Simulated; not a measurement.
Values are calculated unless marked as measured or tabulated.
Ionisation of Pu, [Rn] 5f6 7s2, to Pu+, [Rn] 5f6 7s1, under several functionals. Scalar-relativistic Kohn-Sham, spin-polarised, spherical densities, point nucleus; open shells are filled with parallel spins first (spin-orbit coupling, left out, can overturn this in heavy ions); a radial shooting solver on a logarithmic mesh with Libxc functionals.

| functional | E(Pu) (hartree) | Exc (hartree) | IE (eV) | -e(HOMO) (eV) | <r> HOMO (bohr) | IE error (eV) |
|---|---|---|---|---|---|---|
| PBE | -29571.2194 | -491.0778 | 5.785 | 2.940 | 1.409 | -0.241 |
| SOGGA | -29563.3516 | -483.2658 | 5.641 | 2.886 | 1.409 | -0.385 |
| B86b exchange with PBE correlation | -29573.0305 | -492.8742 | 5.792 | 2.947 | 1.409 | -0.234 |
| exchange-only PBE | -29565.3669 | -485.1465 | 5.158 | 2.124 | 1.420 | -0.867 |
| Wu-Cohen GGA | -29569.4755 | -489.3331 | 5.693 | 2.926 | 1.411 | -0.332 |
| revPBE | -29571.7796 | -491.6437 | 5.690 | 2.925 | 1.407 | -0.336 |

NIST Atomic Spectra Database: 6.026 eV (measured). Closest: B86b exchange with PBE correlation. The Delta-SCF values span 0.63 eV, the total energies 9.68 hartree. The highest occupied level is 5f. Open shells are spherical and high-spin; term and fine-structure splittings are not resolved. Spin-orbit splitting is averaged out at the scalar-relativistic level.

Cost: 12 timed runs behind this took 0.31 to 0.34 s of wall time each (median 0.33 s), on one thread (processor not recorded).
